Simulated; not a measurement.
Basis sets compared for AlEt2(OiPr) (C₇H₁₇AlO). Total charge 0; singlet. Geometry PBE-D4/def2-SVP. The program on 2 threads of AMD EPYC 7R13 on a shared host and a share (18 GiB) of an NVIDIA H100 80GB HBM3; times are rough, and most runs start from earlier orbitals.

```xyz
26

Al   -0.6084    0.8652    0.0518
C     0.6698    1.8278    1.2184
C     1.7610    1.0628    1.9805
H     0.0439    2.4193    1.9270
H     1.1349    2.6062    0.5662
H     2.4095    1.7346    2.5835
H     1.3318    0.3166    2.6819
H     2.4309    0.5027    1.2949
C    -2.3124    1.7003   -0.4859
C    -3.2075    0.8912   -1.4377
H    -2.0683    2.6959   -0.9280
H    -2.8657    1.9567    0.4491
H    -4.1484    1.4251   -1.6941
H    -2.6893    0.6612   -2.3926
H    -3.4941   -0.0875   -0.9984
O    -0.3631   -0.7028   -0.6156
C     0.5232   -1.7924   -0.7098
C     0.6958   -2.4793    0.6486
C     1.8631   -1.3632   -1.3154
H     0.0581   -2.5317   -1.4068
H     1.1941   -1.7984    1.3700
H     1.3119   -3.3976    0.5612
H    -0.2919   -2.7642    1.0631
H     1.7029   -0.8619   -2.2910
H     2.3873   -0.6530   -0.6411
H     2.5306   -2.2338   -1.4798
```

Binding counts from free atoms (Al doublet, C triplet, H doublet, O triplet) in the same basis, without a counterpoise term.

```tsv
level	functions	energy (Eh)	HOMO (eV)	LUMO (eV)	binding per atom (eV)	wall time
PBE-D4/def2-SVP	215	-593.7568	-5.54	-0.69	4.15	2 s
PBE0-D4/def2-SVP	215	-593.8404	-6.85	0.10	4.10	2 s
```

(1) Estimate the rows for PBE-D4/def2-TZVP, PBE0-D4/def2-TZVP (with forces).

## Answers

(1) 
| level | functions | energy (Eh) | HOMO (eV) | LUMO (eV) | binding per atom (eV) | wall time |
| --- | --- | --- | --- | --- | --- | --- |
| PBE-D4/def2-TZVP | 387 | -594.2324 | -5.64 | -0.82 | 4.11 | 2.3 s |
| PBE0-D4/def2-TZVP (with forces) | 387 | -594.3053 | -6.89 | -0.04 | 4.06 | 3.3 s |
